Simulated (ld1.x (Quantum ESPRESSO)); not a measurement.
## Building the RRKJ potential for gallium (Ga) (PBE, fully relativistic).

ld1.x (Quantum ESPRESSO) 7.5 input, shortened:

```
&input
   title='Ga', zed=31., rel=2, dft='PBE', iswitch=3,
   config='[Ar] 3d10 4s2 4p0.75', rel_dist='average'
 /
 &inputp
   pseudotype=2, tm=.false., rho0=0.01, lloc=2,
   nlcc=.false.
 /
3
4S  1  0   2.00   0.00  1.40  1.40  0.0
4P  2  1   0.75   0.00  2.50  2.50  0.0
3D  3  2  10.00   0.00  1.15  1.15  0.0
 &test
   configts(1)='3d10 4s2 4p0.75'
 /
```

Open shells are filled in proportion to 2j + 1 (rel_dist='average').

All-electron outer shells of the reference configuration (PBE, scalar-relativistic, ld1.x):

```
shell  level (eV)  outermost node (bohr)  outermost maximum (bohr)
   3s     -149.96                   0.27                      0.56
   3p     -100.69                   0.24                      0.56
   3d      -20.99                      –                      0.53
   4s      -10.62                   0.81                      1.87
   4p       -4.04                   0.87                      2.47
```

Does this generation succeed?

No. ld1.x (Quantum ESPRESSO) 7.5 stopped with "compute_chi: n is too large": the Bessel-function wave could not be built (negative determinant in compute_phi), and the routine for χ then failed on it.

Time and hardware: the run behind this lasted 0.18 s of wall time on one thread (processor not recorded).
